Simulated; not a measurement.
Molecular dynamics of CH5AlF2

Input file:

```yaml
crystal:
  periodic: [false, false, false]
  atoms:
    - { symbol: Al, position_ang: [-0.023629, -0.407971, -0.120887] }
    - { symbol: F, position_ang: [-0.004984, -0.010459, 1.751852] }
    - { symbol: F, position_ang: [1.433, 0.110834, -0.73941] }
    - { symbol: C, position_ang: [-1.711478, -0.027703, -0.970099] }
    - { symbol: H, position_ang: [-2.464151, -0.783966, -0.730088] }
    - { symbol: H, position_ang: [-2.10876, 0.939061, -0.646077] }
    - { symbol: H, position_ang: [-1.61258, 0.011744, -2.058443] }
    - { symbol: H, position_ang: [0.178598, -1.855958, 0.731843] }
    - { symbol: H, position_ang: [0.126686, -1.059081, 1.60181] }
basis:
  gaussian: { orbitals: def2-SVPD }
hamiltonian:
  xc: { name: BHLYP }
  dispersion: d4
md:
  timestep: 0.5
  n_steps: 200
  ensemble: nve
  temperature: 300.0
  initial_velocities: maxwell_boltzmann
  seed: 7050
```

Run as:

```bash
$ dft run input.yaml --threads 4 --pin off --max-ram 5120MiB --backend cpu --events-out ev --progress --plain --runs-dir out
```

It starts at the highest image of a converged band. Of that band: Neighbouring images differ by up to 1.3 eV, so the band resolves the path poorly. A vibrational analysis at the climbing image gives one clearly imaginary mode, 927i cm⁻¹, and a faint second one (28i cm⁻¹) that may be numerical noise or a soft torsion: probably a first-order saddle point.

Output, in part (step lines, the closing report, with atoms numbered from 0):

```
md step     0: t =     0.00 fs  T =   300.0 K  F+E_penalty+E_count = -13142.27348351 eV  E_kin = 0.271446 eV  conserved = -13142.00203751 eV  (27 SCF iters)
md step     1: t =     0.50 fs  T =   294.9 K  F+E_penalty+E_count = -13142.26881381 eV  E_kin = 0.266841 eV  conserved = -13142.00197268 eV  (32 SCF iters)
md step     2: t =     1.00 fs  T =   279.4 K  F+E_penalty+E_count = -13142.25452157 eV  E_kin = 0.252762 eV  conserved = -13142.00175942 eV  (31 SCF iters)
md step     3: t =     1.50 fs  T =   257.0 K  F+E_penalty+E_count = -13142.23401351 eV  E_kin = 0.232546 eV  conserved = -13142.00146703 eV  (32 SCF iters)
md step     4: t =     2.00 fs  T =   232.9 K  F+E_penalty+E_count = -13142.21193263 eV  E_kin = 0.210746 eV  conserved = -13142.00118617 eV  (32 SCF iters)
md step     5: t =     2.50 fs  T =   211.9 K  F+E_penalty+E_count = -13142.19273897 eV  E_kin = 0.191741 eV  conserved = -13142.00099833 eV  (32 SCF iters)
md step     6: t =     3.00 fs  T =   197.3 K  F+E_penalty+E_count = -13142.17943499 eV  E_kin = 0.178487 eV  conserved = -13142.00094758 eV  (32 SCF iters)
md step     7: t =     3.50 fs  T =   189.9 K  F+E_penalty+E_count = -13142.17286975 eV  E_kin = 0.171842 eV  conserved = -13142.00102778 eV  (32 SCF iters)
[... lines left out ...]
Total energy: -13143.04923782 eV, -482.9981508112 hartree
Atom 0 at    -0.144598     0.264164     0.014844 Å, force     3.586330    -1.123061     0.633953 eV/Å
Atom 1 at    -0.079028     0.277724     1.678633 Å, force    -0.262185     0.492201    -0.208282 eV/Å
Atom 2 at     1.379628    -0.276804    -0.597850 Å, force    -1.223883     0.952548     0.436778 eV/Å
Atom 3 at    -1.578532    -0.264545    -0.954638 Å, force    -2.568278    -0.826414     0.310006 eV/Å
Atom 4 at    -2.427926    -0.278791    -0.219761 Å, force     0.380223     0.154912    -0.805407 eV/Å
Atom 5 at    -1.928153     0.048448    -1.925168 Å, force     0.022000     0.336745    -0.207339 eV/Å
Atom 6 at    -1.311777    -1.329218    -1.040804 Å, force     0.065783     0.012713    -0.159709 eV/Å
Atom 7 at     1.870293    -7.035880    -1.185959 Å, force     0.102611    -0.407505    -0.644107 eV/Å
Atom 8 at     1.972740    -7.447430    -1.834719 Å, force    -0.102600     0.407862     0.644108 eV/Å
Dipole moment:    -0.588602     0.320078    -0.322412 e Å
```

The steps, from the saved trajectory:

| time (fs) | T (K) | potential energy less start (eV) | conserved less start (meV/atom) |
| --- | --- | --- | --- |
| 0 | 300 | 0.000 | 0.00 |
| 3 | 197 | 0.094 | 0.12 |
| 6 | 191 | 0.099 | 0.07 |
| 9 | 288 | 0.012 | 0.12 |
| 12 | 552 | -0.227 | 0.08 |
| 15 | 864 | -0.510 | 0.05 |
| 18 | 1159 | -0.776 | 0.10 |
| 21 | 1478 | -1.066 | -0.03 |
| 24 | 1531 | -1.114 | 0.01 |
| 27 | 1345 | -0.946 | 0.01 |
| 30 | 1025 | -0.655 | 0.14 |
| 33 | 1029 | -0.659 | 0.13 |
| 36 | 1358 | -0.957 | 0.00 |
| 39 | 1589 | -1.166 | 0.00 |
| 42 | 1579 | -1.157 | 0.01 |
| 45 | 1387 | -0.982 | 0.10 |
| 48 | 1231 | -0.841 | 0.09 |
| 51 | 1192 | -0.807 | 0.08 |
| 54 | 1286 | -0.892 | 0.06 |
| 57 | 1416 | -1.009 | 0.04 |
| 60 | 1479 | -1.066 | 0.09 |
| 63 | 1519 | -1.103 | 0.02 |
| 66 | 1404 | -0.999 | 0.04 |
| 69 | 1201 | -0.814 | 0.05 |
| 72 | 1086 | -0.710 | 0.09 |
| 75 | 1181 | -0.796 | 0.10 |
| 78 | 1351 | -0.951 | 0.00 |
| 81 | 1309 | -0.912 | 0.07 |
| 84 | 1239 | -0.849 | 0.00 |
| 87 | 1128 | -0.748 | 0.07 |
| 90 | 1062 | -0.689 | 0.05 |
| 93 | 969 | -0.605 | 0.08 |
| 96 | 956 | -0.592 | 0.12 |
| 99 | 1124 | -0.745 | -0.01 |

All steps were run. The conserved energy stayed within 0.16 meV per atom of its start (net change 0.03 meV per atom), so the integration is sound. The kinetic energy rose, since the run started high on the potential surface and went downhill. It ends in pieces (CH3AlF2 + H2), so much of that is their flight and rotation, not heat. A run of 0.1 ps of so small a system gives no equilibrium averages. The orbitals stay closed-shell, which can raise the energy where a bond breaks towards radicals; this wasn't checked here.

Between its relaxed ends the band would form Al1–H8, F2–H9 and break H8–H9. These pairs go: Al1–H8 1.69 → 7.67 Å, F2–H9 1.07 → 8.73 Å, H8–H9 1.18 → 0.78 Å. In the last frame they stand as before the step (other bonds may differ from the relaxed reactants and products). Also parted: Al1–H9 1.85 → 8.21 Å. It ends as CH3AlF2 + H2. Pairs count as bonded within 1.25 times the sum of covalent radii (0.12 Å more for H–H).

Last frame:

```xyz
9
Properties=species:S:1:pos:R:3
Al -0.145 0.264 0.015
F -0.079 0.278 1.679
F 1.380 -0.277 -0.598
C -1.579 -0.265 -0.955
H -2.428 -0.279 -0.220
H -1.928 0.048 -1.925
H -1.312 -1.329 -1.041
H 1.870 -7.036 -1.186
H 1.973 -7.447 -1.835
```

Run time: 6.8 min on 4 threads of Intel(R) Xeon(R) Platinum 8259CL CPU @ 2.50GHz (Skylake/Cascade Lake) (shared host), peak memory 0.33 GiB.
